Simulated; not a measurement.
Neutral moscovium, 115 electrons, occupied as [Rn] 5f14 6d9 7s1 7p5 (a chosen configuration; the ground configuration is not known). Method: scalar-relativistic Kohn-Sham, PBE, spin-polarised, spherical densities, finite nucleus; open shells are filled with parallel spins first (spin-orbit coupling, left out, can overturn this in heavy ions); Fermi nuclear charge, rms radius 6.1 fm (estimated from 0.836 A^(1/3) + 0.57 fm); computed with a radial shooting solver on a logarithmic mesh with Libxc functionals.

Normalised radial functions P(r) = r R(r), r in bohr:

r            6p up    6d up  7s down
0.0009719   0.0071   0.0000   0.0699
0.001141    0.0090   0.0001   0.0743
0.001328    0.0112   0.0001   0.0781
0.001558    0.0142   0.0001   0.0818
0.001829    0.0180   0.0002   0.0849
0.002146    0.0227   0.0003   0.0872
0.002518    0.0286   0.0004   0.0883
0.002955    0.0359   0.0006   0.0878
0.003468    0.0450   0.0009   0.0854
0.00407     0.0561   0.0014   0.0806
0.004776    0.0695   0.0021   0.0729
0.005604    0.0856   0.0031   0.0619
0.006577    0.1045   0.0046   0.0471
0.007718    0.1263   0.0068   0.0285
0.008985    0.1495   0.0098   0.0073
0.01054     0.1756   0.0144  -0.0181
0.01237     0.2023   0.0209  -0.0456
0.01452     0.2272   0.0300  -0.0731
0.01704     0.2470   0.0426  -0.0977
0.02        0.2572   0.0594  -0.1156
0.02347     0.2521   0.0814  -0.1223
0.02754     0.2259   0.1089  -0.1136
0.03232     0.1734   0.1418  -0.0861
0.03792     0.0923   0.1784  -0.0396
0.0445     -0.0144   0.2150   0.0219
0.05222    -0.1356   0.2454   0.0883
0.06129    -0.2503   0.2605   0.1438
0.07135    -0.3265   0.2508   0.1689
0.08372    -0.3411   0.2051   0.1503
0.09825    -0.2643   0.1173   0.0793
0.1153     -0.0943  -0.0082  -0.0317
0.1353      0.1352  -0.1524  -0.1485
0.1588      0.3531  -0.2803  -0.2221
0.1863      0.4679  -0.3473  -0.2082
0.2187      0.4054  -0.3144  -0.0928
0.2566      0.1531  -0.1678   0.0883
0.3011     -0.2122   0.0648   0.2540
0.3534     -0.5399   0.3123   0.3121
0.4147     -0.6670   0.4811   0.2103
0.4866     -0.5011   0.4914  -0.0241
0.5665     -0.1020   0.3285  -0.2749
0.6648      0.4309   0.0124  -0.4423
0.7802      0.8949  -0.3647  -0.4196
0.9156      1.1497  -0.7002  -0.1975
1.074       1.1542  -0.9152   0.1492
1.261       0.9641  -0.9771   0.5022
1.48        0.6852  -0.9016   0.7546
1.736       0.4171  -0.7364   0.8520
2.038       0.2169  -0.5381   0.8017
2.391       0.0954  -0.3527   0.6529
2.806       0.0350  -0.2065   0.4669
3.293       0.0104  -0.1072   0.2935
3.834       0.0027  -0.0507   0.1665
4.499       0.0005  -0.0199   0.0794
5.279       0.0001  -0.0066   0.0322
6.195       0.0000  -0.0018   0.0109
7.27        0.0000  -0.0004   0.0030
8.532       0.0000  -0.0001   0.0006
10.01       0.0000  0.0000   0.0001

6p up: eigenvalue -92.514 eV, 4 radial nodes at r = 0.0436, 0.123, 0.275, 0.585 bohr, <r> = 1.07 bohr, 90 % of the charge inside 1.52 bohr. 6d up: eigenvalue -27.464 eV, 3 radial nodes at r = 0.114, 0.289, 0.668 bohr, <r> = 1.43 bohr, 90 % of the charge inside 2.10 bohr. 7s down (empty): eigenvalue -21.084 eV, 6 radial nodes at r = 0.00943, 0.0422, 0.111, 0.238, 0.480, 1.01 bohr, <r> = 1.99 bohr, 90 % of the charge inside 2.86 bohr.

Run time: the calculation behind this took 0.54 s (wall time) on one thread (processor not recorded).
